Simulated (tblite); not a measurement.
Parent: `[SiH3:1][CH2:2][SiH2:3][CH2:4][SiH3:5]` with Si1–C2–Si3–C4 -177°, C2–Si3–C4–Si5 51°, C2H12Si3.

Computed geometry: GFN2-xTB, gas phase. One conformer each, not checked by frequencies here.

```json
{"coordinate of the parent": "Si1–C2", "value": "1.895 Å"}
{"coordinate of the parent": "C2–Si3", "value": "1.898 Å"}
{"coordinate of the parent": "Si3–C4", "value": "1.903 Å"}
{"coordinate of the parent": "C4–Si5", "value": "1.898 Å"}
{"coordinate of the parent": "Si1–C2–Si3", "value": "115.3°"}
{"coordinate of the parent": "C2–Si3–C4", "value": "110.4°"}
{"coordinate of the parent": "Si3–C4–Si5", "value": "115.9°"}
```

Task: How does the shared frame change in `[O:1]=[CH:2][SiH2:3][CH2:4][SiH2:5][CH2:6][SiH3:7]` with O1–C2–Si3–C4 23°, C2–Si3–C4–Si5 -35°, Si3–C4–Si5–C6 -49°, C4–Si5–C6–Si7 -56°, C3H12OSi3? Atoms pair as Si1 = Si7, C2 = C6, Si3 = Si5, C4 = C4, Si5 = Si3 (parent first).

Result: 
```json
{"parent": "Si1–C2", "relative": "Si7–C6", "value in the relative": "1.895 Å", "change": "0.000"}
{"parent": "C2–Si3", "relative": "C6–Si5", "value in the relative": "1.898 Å", "change": "0.000"}
{"parent": "Si3–C4", "relative": "Si5–C4", "value in the relative": "1.918 Å", "change": "+0.015"}
{"parent": "C4–Si5", "relative": "C4–Si3", "value in the relative": "1.887 Å", "change": "-0.011"}
{"parent": "Si1–C2–Si3", "relative": "Si7–C6–Si5", "value in the relative": "116.3°", "change": "+1.0"}
{"parent": "C2–Si3–C4", "relative": "C6–Si5–C4", "value in the relative": "111.3°", "change": "+0.9"}
{"parent": "Si3–C4–Si5", "relative": "Si5–C4–Si3", "value in the relative": "117.5°", "change": "+1.6"}
```

Of the parent's bonds, Si3–C4 changes most (+0.015 Å). Bonds of the relative outside the shared frame: O1=C2 1.206, C2–Si3 1.918 Å. Point group C1 → C1.

Task: How does the shared frame change in `[CH2:1]=[N:2][SiH2:3][CH2:4][SiH2:5][CH2:6][SiH3:7]` with C1–N2–Si3–C4 121°, N2–Si3–C4–Si5 49°, Si3–C4–Si5–C6 -71°, C4–Si5–C6–Si7 172°, C3H13NSi3? Atoms pair as Si1 = Si7, C2 = C6, Si3 = Si5, C4 = C4, Si5 = Si3 (parent first).

Result: 
```
    parent    relative  value in the relative  change
    Si1–C2      Si7–C6                1.893 Å  -0.002
    C2–Si3      C6–Si5                1.898 Å   0.000
    Si3–C4      Si5–C4                1.902 Å  -0.001
    C4–Si5      C4–Si3                1.897 Å  -0.001
Si1–C2–Si3  Si7–C6–Si5                 115.5°    +0.2
 C2–Si3–C4   C6–Si5–C4                 110.0°    -0.4
Si3–C4–Si5  Si5–C4–Si3                 116.3°    +0.4
```

No shared bond changes by more than 0.004 Å. Bonds of the relative outside the shared frame: C1=N2 1.246, N2–Si3 1.727 Å. Point group C1 → C1.

Task: How does the shared frame change in `[CH:1]#[C:2][SiH2:3][CH2:4][SiH2:5][CH2:6][SiH3:7]` with C2–Si3–C4–Si5 174°, Si3–C4–Si5–C6 57°, C4–Si5–C6–Si7 57°, C4H12Si3? Atoms pair as Si1 = Si3, C2 = C4, Si3 = Si5, C4 = C6, Si5 = Si7 (parent first).

Result: 
```json
{"parent": "Si1–C2", "relative": "Si3–C4", "value in the relative": "1.901 Å", "change": "+0.006"}
{"parent": "C2–Si3", "relative": "C4–Si5", "value in the relative": "1.898 Å", "change": "0.000"}
{"parent": "Si3–C4", "relative": "Si5–C6", "value in the relative": "1.900 Å", "change": "-0.003"}
{"parent": "C4–Si5", "relative": "C6–Si7", "value in the relative": "1.897 Å", "change": "-0.001"}
{"parent": "Si1–C2–Si3", "relative": "Si3–C4–Si5", "value in the relative": "115.6°", "change": "+0.3"}
{"parent": "C2–Si3–C4", "relative": "C4–Si5–C6", "value in the relative": "110.5°", "change": "+0.1"}
{"parent": "Si3–C4–Si5", "relative": "Si5–C6–Si7", "value in the relative": "115.9°", "change": "0.0"}
```

Of the parent's bonds, Si1–C2 changes most (+0.006 Å). Bonds of the relative outside the shared frame: C1≡C2 1.202, C2–Si3 1.854 Å. Point group C1 → C1.

Time and hardware: 4 timed runs behind this (GFN2-xTB geometry optimisation; inputs of 17 to 20 atoms) took 1.6 to 2.6 s of wall time each, on one thread of Arm Neoverse N1 or Arm Neoverse V1. The hosts were shared with other jobs.
